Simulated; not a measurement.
The radium ion Ra+, configuration [Rn] 5f0.5 7p0.5 (fractional occupations, a model configuration).

All-electron calculation, Dirac Kohn-Sham, PBE, spin-unpolarised, spherical densities, finite nucleus; open shells fill j = l - 1/2 first; Fermi nuclear charge, rms radius 5.7211 fm. Program: a radial shooting solver on a logarithmic mesh with Libxc functionals.

Energy parts (Ry):
part                        energy
total                  -50076.7549
kinetic                 59918.5634
electron-nucleus      -127978.9401
Hartree                 18866.4547
exchange-correlation     -882.8328

Orbitals (lengths in bohr, moments of r in powers of bohr; r(max) is where P^2 peaks):
orbital  occ.  eigenvalue (Ry)      <r^2>    r(max)  small-component weight
1s1/2       2        -7636.914  0.0002965  0.008784                1.15e-01
2s1/2       2        -1402.487   0.004399   0.05190                2.68e-02
2p1/2       2        -1351.417   0.003056   0.03743                2.70e-02
2p3/2       4        -1125.411   0.004227   0.04586                2.32e-02
3s1/2       2        -348.1194    0.02844    0.1462                9.14e-03
3p1/2       2        -324.7061    0.02565    0.1357                9.10e-03
3p3/2       4        -273.2626    0.03185    0.1525                8.00e-03
3d3/2       4        -235.1991    0.02405    0.1177                7.89e-03
3d5/2       6        -224.5294    0.02571    0.1223                7.60e-03
4s1/2       2        -85.67494     0.1335    0.3265                3.25e-03
4p1/2       2        -75.23192     0.1340    0.3229                3.15e-03
4p3/2       4        -62.13656     0.1628    0.3561                2.73e-03
4d3/2       4        -45.22838     0.1647    0.3450                2.52e-03
4d5/2       6        -42.79534     0.1741    0.3548                2.42e-03
4f5/2       6        -20.66520     0.1749    0.3059                2.07e-03
4f7/2       8        -20.06028     0.1799    0.3103                2.03e-03
5s1/2       2        -18.10635     0.6004    0.6901                9.82e-04
5p1/2       2        -14.21812     0.6632    0.7143                8.92e-04
5p3/2       4        -11.34738     0.8107    0.7868                7.52e-04
5d3/2       4         -5.69218      1.094    0.8679                5.66e-04
5d5/2       6         -5.28485      1.165    0.8931                5.35e-04
6s1/2       2         -2.95578      3.163     1.524                2.15e-04
6p1/2       2         -1.93223      4.136     1.693                1.64e-04
6p3/2       4         -1.52034      5.289     1.901                1.28e-04
7p1/2     0.5         -0.39178      32.64     4.792                2.07e-05
7p3/2       0         -0.34752      39.73     5.372                1.73e-05
5f5/2     0.5         -0.17941      23.73     1.501                7.37e-05
5f7/2       0         -0.16919      29.52     1.578                6.00e-05

The highest occupied level is 5f5/2 at -2.441 eV. The configuration is held as typed, so some empty levels lie below it. The electron density at the nucleus is 4.434e+06 e/bohr^3. Summed over all electrons, <r^2> = 86.97 bohr^2, which gives a Langevin (diamagnetic) susceptibility term of -68.9 x 10^-6 cm^3/mol.

Time and hardware: the calculation behind this took 0.43 s of wall time on one thread (processor not recorded).
